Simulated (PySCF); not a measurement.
## TDDFT excited states: C7H9Cl3Zr

Species: Zr(1,3-C5H3Me2)Cl3, C₇H₉Cl₃Zr (singlet state).
Structure used (PBE0-D3(BJ)/def2-SVP), in Å, numbered top down from 1:
```
atom  x, y, z in Å
Zr1    0.2361    0.2859   -1.5855
C2     2.0271   -1.6248    0.7301
C3     0.9622   -0.5812    0.6368
C4    -0.4371   -0.8055    0.5376
C5    -1.1130    0.4445    0.4961
C6    -2.5896    0.6545    0.4052
C7    -0.1157    1.4530    0.5662
C8     1.1523    0.8265    0.6493
H9     2.9666   -1.2778    0.2787
H10    2.2262   -1.8703    1.7858
H11    1.7257   -2.5532    0.2244
H12   -0.9175   -1.7823    0.4861
H13   -3.0284    0.7167    1.4143
H14   -2.8285    1.5870   -0.1248
H15   -3.0805   -0.1763   -0.1212
H16   -0.3004    2.5263    0.5345
H17    2.1165    1.3329    0.6894
Cl18   2.4719    0.2794   -2.3477
Cl19  -0.8079    2.1616   -2.5681
Cl20  -0.8034   -1.5827   -2.5879
```

The calculation used TDDFT B3LYP/def2-SVPD, vertical, gas phase, core orbitals frozen in the response, def2 core potentials past Kr (PySCF). Spin–orbit coupling is left out.

Problem. List the vertical singlet excitations with oscillator strengths and describe the spectrum.

Solution. 

```csv
state,E (eV),λ (nm),f,"main configurations (H = HOMO, L = LUMO)"
S1,4.12,301.0,0.0047,"H→L+1 (85%), H-1→L (12%)"
S2,4.19,296.1,0.021,H→L (93%)
S3,4.38,283.0,0.0022,"H-1→L (60%), H→L+2 (32%)"
S4,4.42,280.7,0.012,H-1→L+1 (93%)
S5,4.47,277.5,0.043,"H→L+2 (66%), H-1→L (26%)"
S6,4.70,263.6,0.017,H-1→L+2 (96%)
S7,5.45,227.4,0.018,"H-2→L (80%), H-3→L (14%)"
S8,5.47,226.7,0.021,"H-2→L+1 (80%), H-3→L+1 (13%)"
S9,5.61,221.0,0.0026,"H-3→L+1 (65%), H-4→L (21%)"
S10,5.65,219.6,0.0034,"H-3→L (56%), H-4→L+1 (18%), H-2→L+2 (17%)"
```

Triplets, Tamm–Dancoff:

```tsv
state	E (eV)	λ (nm)	main configurations (H = HOMO, L = LUMO)
T1	3.79	326.7	H→L (97%)
T2	3.82	324.3	H→L+1 (97%)
T3	4.10	302.5	H-1→L (92%)
T4	4.12	301.1	H-1→L+1 (96%)
```

The lowest singlet comes at 301 nm (397 kJ/mol) in the ultraviolet; it is very weak; its leading configuration is HOMO→LUMO+1 (85%). The strongest level in the table is S5 at 4.47 eV (278 nm, f = 0.043). For S1 the Löwdin share of zirconium is at most 11% in HOMO and 57% in LUMO+1 (ligand-to-metal charge transfer by this measure); for S5 the Löwdin share of zirconium is at most 11% in HOMO and 69% in LUMO+2 (ligand-to-metal charge transfer by this measure). Orbital energies (eV): HOMO-3 -8.86, HOMO-2 -8.59, HOMO-1 -7.59, HOMO -7.32, LUMO -2.19, LUMO+1 -2.18, LUMO+2 -1.80. Of the 10 states listed, 6 reach f = 0.01 and none stays under 0.0005. The listed states span 1.53 eV, and the widest gap between neighbours is 0.75 eV (S6 to S7). Only the lowest 10 singlets were computed, as vertical energies without vibronic structure.

The run took 5.4 min wall (with the writing of density and orbital grids) on one thread of an Arm Neoverse N1, shared host, and the process peaked at 1.6 GiB of memory.
